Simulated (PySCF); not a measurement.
Spectrum to structure. Theory: PySCF 2.14.0, density-fitted response routines, TDDFT PBE0/def2-SVPD, vertical, gas phase, core orbitals frozen in the response. Geometries: GFN2-xTB, one conformer each.

```csv
state,E (eV),f
S1,6.04,0.0001
S2,6.23,0.028
S3,6.25,0.0081
S4,6.95,0.134
S5,7.02,0.014
S6,7.24,0.032
S7,7.53,0.010
S8,7.69,0.087
```

Triplets computed (Tamm–Dancoff): 4.91, 5.39, 5.39 eV.

Orbital energies (eV): HOMO-3 -9.11, HOMO-2 -8.67, HOMO-1 -8.17, HOMO -7.76, LUMO -0.18, LUMO+1 -0.03, LUMO+2 0.74.

Problem. Which candidate is it?
A. `C#C[C@@H]1[SiH2]CC[C@H]1F`
B. `C#C[Si@@H]1CCC[C@@H]1F`
C. `C#C[C@@]1(C=C)[SiH2][C@@H]1C`

Solution. B. Its S1 lies at 6.04 eV; the nearest of the others has S1 at 6.35 eV. S1 is HOMO-1→LUMO (45%), HOMO→LUMO+1 (36%), HOMO-2→LUMO+1 (10%). Löwdin shares by element: HOMO carbon 48% or more, silicon 13% (atoms not listed hold the other 39%); LUMO carbon 58% or more, silicon 21% (atoms not listed hold the other 21%). At the same level the other candidates give, for their lowest levels:
- `C#C[C@@]1(C=C)[SiH2][C@@H]1C`: 4.96 eV (f 0.218); 5.48 eV (f 0.069); 5.75 eV (f 0.010); 5.80 eV (f 0.012); 5.87 eV (f 0.051); T1 3.69 eV; HOMO -6.17, LUMO -0.46 eV
- `C#C[C@@H]1[SiH2]CC[C@H]1F`: 6.35 eV (f 0.001); 6.67 eV (f 0.033); 6.88 eV (f 0.004); 6.93 eV (f 0.013); 6.98 eV (f 0.015); T1 5.35 eV; HOMO -7.46, LUMO 0.39 eV

Timing: 3 timed runs behind this (TDDFT PBE0/def2-SVPD; inputs of 17 to 18 atoms) took 85 to 95 s of wall time each, on one thread of Arm Neoverse N1 (where recorded). Some hosts were shared with other jobs.
